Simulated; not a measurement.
Ge(tBu)Cl3 (C4H9Cl3Ge). Total charge 0; singlet. Geometry PBE0-D4/def2-SVP, basis def2-TZVP.

```xyz
17

C    -0.052    0.001    0.204
C    -1.571   -0.138    0.287
C     0.421    1.330    0.788
C     0.655   -1.182    0.861
Cl    2.561    0.177   -1.969
Cl   -0.495    1.619   -2.757
Cl   -0.181   -1.835   -2.658
Ge    0.434   -0.009   -1.700
H    -1.882   -0.136    1.346
H    -2.085    0.696   -0.215
H    -1.920   -1.079   -0.164
H    -0.059    2.188    0.293
H     1.512    1.450    0.699
H     0.164    1.373    1.860
H     1.749   -1.104    0.772
H     0.342   -2.141    0.419
H     0.405   -1.209    1.935
```

| run | HOMO (eV) | LUMO (eV) |
| --- | --- | --- |
| A | -11.21 | 2.90 |
| B | -10.51 | 0.89 |
| C | -8.42 | -1.14 |
| D | -7.23 | -2.12 |
| E | -7.50 | -1.87 |

Problem. The runs used HF, PBE, PBE0, r2SCAN, ωB97M-V. Estimate which is which.

Solution. A HF (100 % exact exchange); B ωB97M-V (range-separated); C PBE0 (25 % exact exchange); D PBE (0 % exact exchange); E r2SCAN (0 % exact exchange). Exact exchange lowers occupied and raises empty levels; among semilocal functionals meta-GGAs tend to open the gap a little, and such runs are hard to tell apart. The gap grows from 5.11 eV (PBE) to 14.11 eV (HF).

Time and hardware: 5 timed runs behind this (inputs of 17 atoms) needed 9 to 37 s of wall time each (median 14 s), on 4 threads of Arm Neoverse V1. For example: PBE0-D4/def2-TZVP single point, 19 s; wB97M-V/def2-TZVP single point, 37 s. The times give a sense of scale, and aren't a controlled comparison. The hosts were shared, and the program was a development build.
